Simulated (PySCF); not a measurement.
Compound: (H2Ga-mu-TeMe)2, C₂H₁₀Ga₂Te₂.
Geometry (PBE0-D3(BJ)/def2-SVP, Å), atoms numbered from 1 in this order:
```
atom  x, y, z in Å
Ga1   -0.9033   -1.4062    1.4763
H2    -1.9382   -2.5665    1.6596
H3     0.0311   -0.7512    2.5579
Te4    0.7213   -2.1118   -0.5679
C5     2.1707   -0.5327   -0.2596
Ga6   -1.0792   -0.5601   -1.8578
H7    -0.2400    0.5498   -2.5894
H8    -2.1617   -1.5182   -2.4591
Te9   -2.1964    0.6472    0.2867
C10   -0.6057    2.0878    0.5771
H11    3.1707   -0.9712   -0.3622
H12    2.0421   -0.1195    0.7483
H13    2.0172    0.2433   -1.0195
H14   -1.0687    3.0574    0.7966
H15    0.0158    1.7648    1.4211
H16   -0.0100    2.1531   -0.3416
```

The closed-shell ground state was solved at several levels (PySCF, density fitting, gas phase). Atoms past krypton carry effective core potentials; spin–orbit coupling is left out.

```json
{"level": "PBE0/pcSseg-1 (pcSseg-2 on Ga, def2-TZVP on Te)", "basis functions": "310", "HOMO (eV)": "-6.81", "LUMO (eV)": "-0.98", "gap (eV)": "5.83", "dipole (D)": "2.53"}
{"level": "B3LYP/pcSseg-1 (pcSseg-2 on Ga, def2-TZVP on Te)", "basis functions": "310", "HOMO (eV)": "-6.59", "LUMO (eV)": "-1.21", "gap (eV)": "5.38", "dipole (D)": "2.42"}
{"level": "wB97X-D/def2-SVPD", "basis functions": "266", "HOMO (eV)": "-8.44", "LUMO (eV)": "0.48", "gap (eV)": "8.92", "dipole (D)": "2.51"}
```

Question: Estimate the row for PBE/pcSseg-1 (pcSseg-2 on Ga, def2-TZVP on Te), a basis of 310 functions; the other rows only guide the guess.

Answer: HOMO -5.83 eV, LUMO -1.70 eV, gap 4.13 eV, dipole 2.47 D.

Question: Over all these levels, which gives the widest orbital gap and which the narrowest?

Answer: wB97X-D/def2-SVPD (range-separated hybrid) has the widest, 8.92 eV, and PBE/pcSseg-1 (pcSseg-2 on Ga, def2-TZVP on Te) (GGA) the narrowest, 4.13 eV. Functional and basis both differ between the two, so the spread mixes both effects.

Question: In the pcSseg-1 (pcSseg-2 on Ga, def2-TZVP on Te) basis, how does the gap go with the fixed share of exact exchange?

Answer: PBE (0 %) 4.13 eV; B3LYP (20 %) 5.38 eV; PBE0 (25 %) 5.83 eV. Each rise in the share widens the gap here.

Question: How far do the dipole and the HOMO energy spread over the levels?

Answer: The dipole runs from 2.42 to 2.53 D (mean 2.48 D) and the HOMO from -8.44 to -5.83 eV.

One conformer stands for the species.

Timing: 4 timed runs behind this (inputs of 16 atoms) needed 4.4 to 16 min of wall time each, on one thread of Intel Xeon at 2.5 GHz. For example: TDDFT wB97X-D/def2-SVPD, 16 min. The hosts were shared, so the times are rough.
